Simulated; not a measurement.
Species: Ge. Configuration: [Ar] 3d10 4p2 4d2 (not the ground configuration).

Calculated with a radial shooting solver on a logarithmic mesh with Libxc functionals: Dirac Kohn-Sham, BLYP, spin-unpolarised, spherical densities, finite nucleus; open shells are shared between the two j in proportion to 2j + 1; Fermi nuclear charge, rms radius 4.0742 fm.

Energy parts (hartree):
total: -2098.14355
kinetic: 2142.66263
electron-nucleus: -5050.87658
Hartree: 889.67804
exchange-correlation: -79.60764

Orbitals (lengths in bohr, moments of r in powers of bohr; r(90%) holds 90 % of the orbital's charge):
orbital      occ.  eigenvalue (hartree)       <r^4>  r(90%)
1s1/2           2             -403.2361  0.00002274  0.0840
2s1/2           2             -50.82500    0.004691   0.325
2p1/2           2             -45.26629    0.003292   0.297
2p3/2           4             -44.09379    0.003515   0.302
3s1/2           2              -6.60721      0.3262   0.934
3p1/2           2              -4.77462      0.4028   0.984
3p3/2           4              -4.61705      0.4303    1.00
3d3/2           4              -1.50867       1.075    1.23
3d5/2           6              -1.48696       1.106    1.24
4s1/2           0              -0.73198       29.37    2.88
4p1/2    0.666667              -0.39269       69.59    3.57
4p3/2     1.33333              -0.38151       73.89    3.62
4d3/2         0.8              -0.03501        2921    9.02
4d5/2         1.2              -0.03466        2979    9.06
5p1/2           0              -0.03800        7873    11.6
5p3/2           0              -0.03692        8320    11.8

The highest occupied level is 4d5/2 at -0.943 eV. The configuration is held as typed, so some empty levels lie below it. The electron density at the nucleus is 3.17e+04 e/bohr^3. Summed over all electrons, <r^2> = 98.96 bohr^2, which gives a Langevin (diamagnetic) susceptibility term of -78.4 x 10^-6 cm^3/mol. The density falls to 0.001 e/bohr^3 at r = 5.23 bohr.

Time and hardware: the run behind this took 0.18 s on one thread (processor not recorded).
